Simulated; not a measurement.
A nudged elastic band was laid between two geometries of FH3SiTe (6 atoms, charge 0, multiplicity 1).

Theory: RKS revPBE-D4/def2-SVP.

| Property | Result |
| --- | --- |
| movable images | 5 |
| climbing image | yes |
| spring | 5.0 eV/Å² |
| optimiser | quadratic models (default) |
| start path | IDPP |
| force threshold | 0.05 eV/Å |
| iteration limit | 60 |
| end points | relaxed |

Image 0:

```xyz
6
Properties=species:S:1:pos:R:3
F -1.887 0.046 0.211
Si -0.404 -0.109 -0.486
Te 1.373 -0.752 1.163
H -0.466 -1.228 -1.484
H -0.072 1.208 -1.122
H 1.456 0.835 1.718
```

Image 6:

```xyz
6
Properties=species:S:1:pos:R:3
F -1.851 0.398 0.198
Si -0.373 0.173 -0.492
Te 1.510 0.484 1.137
H -0.351 -1.218 -1.051
H -0.184 1.222 -1.549
H 1.250 -1.059 1.756
```

What changes between the two ends?

No bond is made or broken. The dihedral F1–Si2–Te3–H6 goes from -78 to 79°. The two ends are copies of one structure, up to a mirror image or an exchange of like atoms.

Give the energies along the band, and the barrier.

It converged. The highest image is number 3 of 0 to 6, 11.1 kJ/mol above the ends, which have the same energy within 2 meV. A vibrational analysis at the climbing image gives one clearly imaginary mode, 188i cm⁻¹: a first-order saddle point.

```tsv
image	path coordinate (Å)	energy (kJ/mol)	dihedral F1–Si2–Te3–H6 (°)
0	0.00	0.0	-78
1	0.52	2.4	-53
2	1.05	7.9	-27
3	1.57	11.1	0
4	2.10	7.8	27
5	2.63	2.3	54
6	3.15	0.0	79
```

What is the geometry of the highest image?


```xyz
6
Properties=species:S:1:pos:R:3:forces:R:3
F -1.521 0.446 0.422 -0.01 0.00 0.01
Si -0.310 -0.058 -0.568 0.01 -0.01 -0.01
Te 1.798 -0.223 0.829 0.00 0.00 0.00
H -0.687 -1.394 -1.141 0.00 0.00 0.00
H -0.150 0.944 -1.676 0.00 0.01 0.00
H 0.870 0.285 2.135 0.00 0.00 0.00
```

What are the harmonic wavenumbers there?

188i, 168, 335, 530, 530, 675, 827, 876, 941, 2066, 2149, 2167 cm⁻¹.

The run took 71 s on 1 thread of Arm Neoverse V2, on a shared host, peak memory 0.13 GiB.
